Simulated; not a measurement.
N II, configuration 1s1 2s2 2p2 3s1 (not the ground configuration). Method: scalar-relativistic Kohn-Sham, SCAN, spin-unpolarised, spherical densities, finite nucleus; meta-GGA in the generalised Kohn-Sham scheme; Fermi nuclear charge, rms radius 2.5582 fm; computed with a radial shooting solver on a logarithmic mesh with Libxc functionals.

Normalised radial functions P(r) = r R(r), r in bohr:

r	1s
0.02067	0.6536
0.02628	0.7987
0.03314	0.9598
0.04212	1.1454
0.05312	1.3372
0.06753	1.5367
0.08517	1.7133
0.1074	1.8503
0.1365	1.9209
0.1722	1.8922
0.2189	1.7427
0.2761	1.4842
0.3509	1.1313
0.4426	0.7664
0.5582	0.4479
0.7096	0.2118
0.8948	0.0820
1.138	0.0225
1.435	0.0045
1.824	0.0005
2.3	0.0000
2.9	0.0000
3.687	0.0000
4.65	0.0000
5.911	0.0000
7.455	0.0000
9.477	0.0000
11.95	0.0000

1s: eigenvalue -474.43 eV, 0 radial nodes, <r> = 0.220 bohr, 90 % of the charge inside 0.391 bohr.

Cost: the run behind this needed 0.17 s of wall time on one thread (processor not recorded).
